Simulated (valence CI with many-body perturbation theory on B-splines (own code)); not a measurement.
# Fl⁷³⁺: input, log and results

Computed by relativistic CI+MBPT: five valence electrons over a frozen Dirac-Fock core [Kr], radial functions for each j: 6 s, 6 p, 5 d, 5 f, 1 g, with the one-electron correlation potential Σ1 (screened to all orders), the two-electron term Σ2, the three-electron term Σ3, Breit, model QED; selected single and double excitations, second order for the rest, scaled by the run's own slope (own B-spline code, finite nucleus).

Command, and the settings that its task file holds:

```sh
python run_cv.py task.json out
```

```
atom Fl  Z=114  mass_number=290  rms_radius_fm=6.1036
core [Kr]
valence 4d5
avg = 1
basis = S
breit = 1
cap = 10000
capref = 1200
cscale = 1
de = 0.0
dress = 0
ecut = 338.0
eps = 2e-08
extrap = 1
h = 0.27
hh = 1
l2 = 3
lcore = 6
maxit = 60
n2 = 5
natural = 1
nlev = 20
nno = [3, 3, 3, 3, 1]
nroot = 26
nsp = [3, 3, 2, 2, 0]
pt2 = 1
qed = 1
rpa = 1
s1 = 1
s2 = 1
s3 = 1
screen = 1
tol = 2e-05
whole = 1
```

It took 53 s on 1 thread of Arm Neoverse N1 (shared host).

Log. The first blocks belong to the next ion, which gives the ionisation energy. Fields: 2J, parity (1 odd), roots, reference size, generating configurations, candidates as configurations/state functions, variational space P, stored matrix elements, Davidson steps; e2 is the range of second-order energies in hartree. The first line gives the box (bohr), its intervals, the orbitals and the steps of their self-consistent field. Window is the range of levels sought, series limit the energy at which the first omitted orbital would enter, core excitation an estimate of the first excitation out of the core, left out the lowest levels not solved, and shifts from estimates the range by which levels moved from their first estimate, all in cm⁻¹.

```
rmax 2.0 intervals 55 orbitals 40 references ['4d5', '4d4 4f', '4d3 4f2', '4d4 5s', '4d2 4f3'] scf 3 t 1.1
2J=0 par=0 roots 2 ref 26 generators 3 cand 1891/3547 P 584/999 nnz 0 it 0
2J=0 par=0 roots 2 ref 26 generators 8 cand 3008/6887 P 1065/2059 nnz 0 it 4
   second order: generators 11 cand 3847/9095 e2 -0.00001 -0.00001
reference levels 1532, estimated 28, window 2112027 1/cm; series limit 20475003, core excitation 2640033
2J=5 par=0 roots 4 ref 183 generators 7 cand 4983/140426 P 307/3733 nnz 3.5e+06 it 4
2J=5 par=0 roots 4 ref 183 generators 13 cand 5620/161308 P 822/9999 nnz 2.1e+07 it 5
   second order: generators 14 cand 5105/155042 e2 -0.00072 -0.00026
2J=7 par=0 roots 3 ref 192 generators 4 cand 4248/133741 P 223/3711 nnz 3.8e+06 it 4
2J=7 par=0 roots 3 ref 192 generators 8 cand 5657/175490 P 705/9999 nnz 2.3e+07 it 5
   second order: generators 10 cand 5175/169202 e2 -0.00075 -0.00038
2J=11 par=0 roots 2 ref 150 generators 3 cand 3348/101215 P 319/3698 nnz 3.6e+06 it 4
2J=11 par=0 roots 2 ref 150 generators 8 cand 5391/143820 P 943/9999 nnz 2.2e+07 it 5
   second order: generators 10 cand 4767/137519 e2 -0.00015 -0.00012
2J=3 par=0 roots 3 ref 141 generators 7 cand 4980/110921 P 337/3682 nnz 3.3e+06 it 4
2J=3 par=0 roots 3 ref 141 generators 9 cand 5594/123483 P 968/9989 nnz 2e+07 it 5
   second order: generators 12 cand 6001/140517 e2 -0.00034 -0.00021
2J=9 par=0 roots 2 ref 181 generators 4 cand 4176/127500 P 256/3734 nnz 3.7e+06 it 4
2J=9 par=0 roots 2 ref 181 generators 7 cand 5566/167773 P 718/9996 nnz 2.3e+07 it 5
   second order: generators 10 cand 5104/161511 e2 -0.00042 -0.00033
2J=1 par=0 roots 2 ref 77 generators 5 cand 4749/59218 P 549/3603 nnz 3e+06 it 4
2J=1 par=0 roots 2 ref 77 generators 8 cand 5320/65715 P 1382/9489 nnz 1.4e+07 it 5
   second order: generators 10 cand 4487/59829 e2 -0.00005 -0.00005
left out: unestimated 3559575, estimated 2752977, shifts from estimates -76 to 5
operators 3.7
```

The Davidson iterations converged. The settings are bad on purpose, so the numbers may not be properties of the ion.

The last digits are not significant, and no measured levels were compared; by estimate large intervals hold to a few tenths of a per cent, small ones and those within an open d or f shell to about a per cent. The list stops below the first excitations out of the core. Only levels of the ground parity were solved; by the run's estimate the other parity begins above the list, which can be wrong where configurations are misplaced. The start configuration was taken from a lighter ion of the sequence.

```
Valence energy                            : -1093.847 hartree
Ionisation energy                         : 5605.4 eV
Reference configurations for the orbitals : 4d5, 4d4 4f, 4d3 4f2, 4d4 5s, 4d2 4f3
Radial orbitals                           : 40
Box radius                                : 2.018 bohr
Largest variational space                 : 9999
Lowest levels                             : (4d3/2^4 4d5/2) J=5/2 0.00, (4d3/2^3 4d5/2^2) J=5/2 [a] 161.55, (4d3/2^3 4d5/2^2) J=7/2 [a] 169.35, (4d3/2^3 4d5/2^2) J=11/2 170.76, (4d3/2^3 4d5/2^2) J=3/2 [a] 170.87, (4d3/2^3 4d5/2^2) J=9/2 174.75, (4d3/2^3 4d5/2^2) J=5/2 [b] 177.77, (4d3/2^3 4d5/2^2) J=7/2 [b] 180.44, (4d3/2^3 4d5/2^2) J=1/2 181.78, (4d3/2^3 4d5/2^2) J=3/2 [b] 194.73 eV
```

Levels are named by their leading jj configuration (3d3/2^4 stands for four electrons in 3d with j = 3/2), which in mixed levels can hold well under half, so a name can repeat and another be missing. Letters in brackets count levels of one name in rising energy.
